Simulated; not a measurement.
Reactions of CH7BFNSi, SMILES `B[Si](C)(N)F`.

Calculated with an electronic-structure code (gas phase, PBE0-D4/def2-TZVP geometries, no zero-point term in ΔE). CCSD(T)/CBS adds triple-zeta CCSD(T) − MP2 to the extrapolated MP2 energy (def2 sets, frozen cores). This one scheme is used for every species. Triplets are unrestricted, without spin–orbit coupling. Elements past krypton have def2 core potentials. For Sn outer-core shells are correlated without core-valence functions, which leaves a few kJ/mol of doubt a bond. Each species was taken in one conformer, which may not be the lowest.

| reaction | MP2/CBS(def2) (eV) | CCSD(T)/CBS(def2) (eV) |
| --- | --- | --- |
| `B[Si](C)(N)F` + `N[CH2][SnH3]` → `CN[CH2][SnH3]` + `B[SiH](N)F` | 0.78 | 0.76 |
| `B[Si](C)(N)F` + CH₄ → `B[Si](C)(C)F` + NH₃ | 0.75 | 0.73 |
| `B[Si](C)(N)F` + CH₄ → `C[Si](C)(N)F` + BH₃ | -0.33 | -0.27 |
| `B[Si](C)(N)F` + SiH₄ → `B[Si](C)(F)[SiH3]` + NH₃ | 0.82 | 0.76 |
| `B[Si](C)(N)F` → `B[SiH](N)F` + `[CH2]` (triplet) | 5.17 | 5.02 |
| `B[Si](C)(N)F` + H₂ → `B[SiH](N)F` + CH₄ | -0.15 | -0.19 |
| `B[Si](C)(N)F` + `C=CN=C` → `C=NC(=C)C` + `B[SiH](N)F` | 0.35 | 0.39 |
| `B[Si](C)(N)F` + CH₃OH → `CO[Si](C)(N)F` + BH₃ | -1.56 | -1.48 |
| `B[Si](C)(N)F` + HCl → `C[Si](N)(F)Cl` + BH₃ | -1.52 | -1.40 |
| `B[Si](C)(N)F` + PH₃ → `C[Si](N)(F)P` + BH₃ | -0.57 | -0.48 |

Largest T1 diagnostic: 0.013, for PH₃.

Wall-clock times of runs on species here (2 to 14 atoms): PBE0-D4/def2-TZVP vibrational analysis (14 runs), 0.15 s to 3.4 min each on 2 to 4 threads; PBE0-D4/def2-TZVP relaxation (21 runs), 0.15 to 48 s each on 2 to 4 threads, plus one NVIDIA H100 GPU for one of the runs. They ran on various AMD EPYC, Arm Neoverse and Intel Xeon processors (where recorded). Some hosts and some GPUs were shared, so the times are rough. The program was a development build.
